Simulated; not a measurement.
The gradient vanishes at this geometry of Ge2H10Si2 (drawn as [GeH3][SiH2][SiH2][GeH3]).

```xyz
14

Ge     0.7616    -1.9890    -1.0252
Si    -0.0960     0.1371    -1.7143
Si    -0.6338     1.5951     0.0660
Ge    -0.2169     0.6963     2.2563
H      2.0648    -1.8219    -0.2065
H     -0.2664    -2.7433    -0.1472
H      1.0765    -2.8654    -2.2631
H     -1.3225    -0.0973    -2.5443
H      0.9256     0.7929    -2.5943
H     -2.0843     1.9613    -0.0272
H      0.1572     2.8593    -0.0857
H      0.3610    -0.7384     2.1811
H      0.7992     1.5764     3.0240
H     -1.5260     0.6367     3.0805
```
Charge 0, spin multiplicity 1.

Question: A frequency calculation with PBE/def2-TZVP, restricted as run follows. What does it show?

Answer: Saddle of order 2, 89i, 43i cm⁻¹. Vibrational wavenumbers (cm⁻¹): 89i, 43i, 48, 111, 124, 296, 297, 325, 343, 423, 423, 449, 461, 496, 616, 647, 683, 693, 771, 778, 848, 851, 851, 854, 879, 891, 2068, 2070, 2080, 2084, 2086, 2086, 2134, 2141, 2146, 2155. The lowest imaginary mode moves mainly H14, H13, H12. Stepping along it and relaxing lowers the energy by 1.89 kcal/mol: the bonds are kept (that point against this one: another conformation, Ge–Si–Si–Ge torsions 62° against 0°), and the point group is then C2 (minimum). Another start of this set ends 0.21 kcal/mol lower than the final point (same bonds; that end against this one: another conformation, Ge–Si–Si–Ge torsions 180° against 62°; C2h).
